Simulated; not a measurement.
Values are calculated unless marked as measured or tabulated.
Mt I, 109 electrons, occupied as [Rn] 5f14 6d7 7s2 (a chosen configuration; the ground configuration is not known).

Code: a radial shooting solver on a logarithmic mesh with Libxc functionals. Model: Dirac Kohn-Sham, PBE, spin-unpolarised, spherical densities, finite nucleus; open shells fill j = l - 1/2 first; Fermi nuclear charge, rms radius 6.02 fm (estimated from 0.836 A^(1/3) + 0.57 fm).

Energy parts (eV):
part                       energy
total                 -1195950.50
kinetic                1656999.61
electron-nucleus      -3265731.02
Hartree                 430877.86
exchange-correlation    -18096.95

Orbitals (lengths in bohr, moments of r in powers of bohr):
[
 {"orbital": "1s1/2", "occ.": "2", "eigenvalue (eV)": "-177781.2", "<r^2>": "0.0001552", "small-component weight": "1.92e-01"},
 {"orbital": "2s1/2", "occ.": "2", "eigenvalue (eV)": "-35635.89", "<r^2>": "0.002214", "small-component weight": "4.71e-02"},
 {"orbital": "2p1/2", "occ.": "2", "eigenvalue (eV)": "-34682.15", "<r^2>": "0.001442", "small-component weight": "4.76e-02"},
 {"orbital": "2p3/2", "occ.": "4", "eigenvalue (eV)": "-25386.23", "<r^2>": "0.002591", "small-component weight": "3.67e-02"},
 {"orbital": "3s1/2", "occ.": "2", "eigenvalue (eV)": "-9466.428", "<r^2>": "0.01456", "small-component weight": "1.65e-02"},
 {"orbital": "3p1/2", "occ.": "2", "eigenvalue (eV)": "-9001.903", "<r^2>": "0.01276", "small-component weight": "1.66e-02"},
 {"orbital": "3p3/2", "occ.": "4", "eigenvalue (eV)": "-6768.929", "<r^2>": "0.01873", "small-component weight": "1.33e-02"},
 {"orbital": "3d3/2", "occ.": "4", "eigenvalue (eV)": "-6038.173", "<r^2>": "0.01375", "small-component weight": "1.32e-02"},
 {"orbital": "3d5/2", "occ.": "6", "eigenvalue (eV)": "-5643.386", "<r^2>": "0.01528", "small-component weight": "1.25e-02"},
 {"orbital": "4s1/2", "occ.": "2", "eigenvalue (eV)": "-2654.481", "<r^2>": "0.06565", "small-component weight": "6.37e-03"},
 {"orbital": "4p1/2", "occ.": "2", "eigenvalue (eV)": "-2429.072", "<r^2>": "0.06387", "small-component weight": "6.29e-03"},
 {"orbital": "4p3/2", "occ.": "4", "eigenvalue (eV)": "-1800.192", "<r^2>": "0.08822", "small-component weight": "5.04e-03"},
 {"orbital": "4d3/2", "occ.": "4", "eigenvalue (eV)": "-1447.893", "<r^2>": "0.08420", "small-component weight": "4.81e-03"},
 {"orbital": "4d5/2", "occ.": "6", "eigenvalue (eV)": "-1343.354", "<r^2>": "0.09123", "small-component weight": "4.55e-03"},
 {"orbital": "4f5/2", "occ.": "6", "eigenvalue (eV)": "-880.1875", "<r^2>": "0.07904", "small-component weight": "4.20e-03"},
 {"orbital": "4f7/2", "occ.": "8", "eigenvalue (eV)": "-849.7984", "<r^2>": "0.08216", "small-component weight": "4.09e-03"},
 {"orbital": "5s1/2", "occ.": "2", "eigenvalue (eV)": "-663.3965", "<r^2>": "0.2573", "small-component weight": "2.36e-03"},
 {"orbital": "5p1/2", "occ.": "2", "eigenvalue (eV)": "-564.3883", "<r^2>": "0.2684", "small-component weight": "2.26e-03"},
 {"orbital": "5p3/2", "occ.": "4", "eigenvalue (eV)": "-388.8011", "<r^2>": "0.3687", "small-component weight": "1.75e-03"},
 {"orbital": "5d3/2", "occ.": "4", "eigenvalue (eV)": "-244.2723", "<r^2>": "0.4232", "small-component weight": "1.51e-03"},
 {"orbital": "5d5/2", "occ.": "6", "eigenvalue (eV)": "-219.0293", "<r^2>": "0.4602", "small-component weight": "1.41e-03"},
 {"orbital": "5f5/2", "occ.": "6", "eigenvalue (eV)": "-51.4829", "<r^2>": "0.6916", "small-component weight": "9.68e-04"},
 {"orbital": "5f7/2", "occ.": "8", "eigenvalue (eV)": "-46.5722", "<r^2>": "0.7283", "small-component weight": "9.26e-04"},
 {"orbital": "6s1/2", "occ.": "2", "eigenvalue (eV)": "-110.5330", "<r^2>": "1.122", "small-component weight": "6.59e-04"},
 {"orbital": "6p1/2", "occ.": "2", "eigenvalue (eV)": "-76.6881", "<r^2>": "1.312", "small-component weight": "5.65e-04"},
 {"orbital": "6p3/2", "occ.": "4", "eigenvalue (eV)": "-43.3324", "<r^2>": "1.989", "small-component weight": "3.75e-04"},
 {"orbital": "6d3/2", "occ.": "4", "eigenvalue (eV)": "-7.0461", "<r^2>": "4.259", "small-component weight": "1.84e-04"},
 {"orbital": "6d5/2", "occ.": "3", "eigenvalue (eV)": "-4.8729", "<r^2>": "5.222", "small-component weight": "1.52e-04"},
 {"orbital": "7s1/2", "occ.": "2", "eigenvalue (eV)": "-7.9911", "<r^2>": "8.348", "small-component weight": "8.51e-05"}
]

The highest occupied level is 6d5/2 at -4.873 eV. The electron density at the nucleus is 2.675e+07 e/bohr^3. The density falls to 0.001 e/bohr^3 at r = 4.55 bohr. Summed over all electrons, <r^2> = 82.10 bohr^2, which gives a Langevin (diamagnetic) susceptibility term of -65 x 10^-6 cm^3/mol.

The run behind this took 0.24 s of wall time on one thread (processor not recorded).
